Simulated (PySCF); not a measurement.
# Calibrating a computed proton affinity (−ΔH)

These are calculated values, ωB97X-D3(BJ)/def2-TZVP in PySCF (grid level 2) at geometries from PBE0-D3(BJ)/def2-SVP. ωB97X-D3(BJ) is ωB97X-V with D3(BJ) in place of VV10. Zero-point and thermal terms (298.15 K, 1 bar) come from unscaled PBE0-D3(BJ)/def2-SVP harmonic frequencies, with soft modes damped to free rotors in the entropy.

```
                                          molecule  computed / kJ/mol  measured / kJ/mol
                      hydrogen bromide, `Br` (HBr)                590                584
                          `Fc1cccc(F)c1F` (C6H3F3)                746                  ?
                                `C=C(F)F` (C2H2F2)                750                734
1,2,4-trifluorobenzene, `Fc1ccc(F)c(F)c1` (C6H3F3)                750                730
                      boric acid, `OB(O)O` (BH3O3)                752                728
                           arsine, `[AsH3]` (AsH3)                771                748
```

Question: Fit a straight line to the complete rows and predict the measured value of 1,2,3-trifluorobenzene, `Fc1cccc(F)c1F` (C6H3F3).

Answer: measured = 47.3 + 0.9098·computed (5 points, rms 3 kJ/mol, correlation 0.999). At 746 this gives 726 kJ/mol; the measured value is 724 kJ/mol, so the fit is off by 2.

Measured values: NIST Chemistry WebBook, evaluated or the median of agreeing entries.

(1,2,3-trifluorobenzene) Hardware: 1 thread of Arm Neoverse V2, shared with other jobs. Command: `OMP_NUM_THREADS=1 python redox_run.py task.json out`. Structures, frequencies and single points: 52 min.
